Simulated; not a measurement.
`Cl[SiH2][O][GeH3]` + `Cl[C]1=[CH][GeH2]1` → `Cl[SiH](Cl)[O][GeH3]` + `[CH]1=[CH][GeH2]1`  (redistribution)

Gas-phase electronic energies from the program, PBE0-D4/def2-TZVP geometries. CCSD(T)/CBS adds triple-zeta CCSD(T) − MP2 to the extrapolated MP2 energy (def2 sets, frozen cores). Functionals use def2-TZVPP. B3LYP here is the variant with VWN-RPA as its local correlation; programs differ in this. For Ge outer-core shells are correlated without core-valence functions, which leaves a few kJ/mol of doubt a bond. Scalar relativity is left out up to krypton. Each species was taken in one conformer, which may not be the lowest.

| level | ΔE (kJ/mol) |
| --- | --- |
| B3LYP | -148.5 |
| MP2/def2-TZVPP | -157.9 |
| SCS-MP2/def2-QZVPP | -157.1 |
| HF/CBS(def2) | -164.6 |

Question: What does CCSD(T)/CBS give? (Best estimate.)

Answer: Computed: -160.7 kJ/mol. The listed levels differ from it by 12.2, 2.8, 3.6, -3.9 kJ/mol.

Largest T1 diagnostic among the species: 0.013.

From r2SCAN to r2SCAN0 (25 % exact exchange), in def2-TZVPP and without D4, ΔE moves by −5.0 kJ/mol. At CCSD(T), def2-SVP lies +8.3 kJ/mol from the extrapolated value and def2-TZVPP +4.1 kJ/mol. The D4 term adds −3.4 kJ/mol with B3LYP and −1.9 kJ/mol with PBE0; it sums over pairs of atoms, weighted by their polarisabilities, and B3LYP, whose exchange is more repulsive, gets the larger term.

CCSD(T)/CBS has its own doubt, a few kJ/mol and more with outer-core shells, so smaller differences from it don't rank the levels.

Wall times of runs on species here (7 to 9 atoms): PBE0-D4/def2-TZVPP single point (4 runs), 2.2 to 7.5 s each; PBE0-D4/def2-TZVP vibrational analysis (4 runs), 72 s to 7.6 min each. They ran on 2 to 4 threads of various AMD EPYC, Arm Neoverse and Intel Xeon processors (where recorded). Some hosts were shared, so the times are rough. The program was a development build.
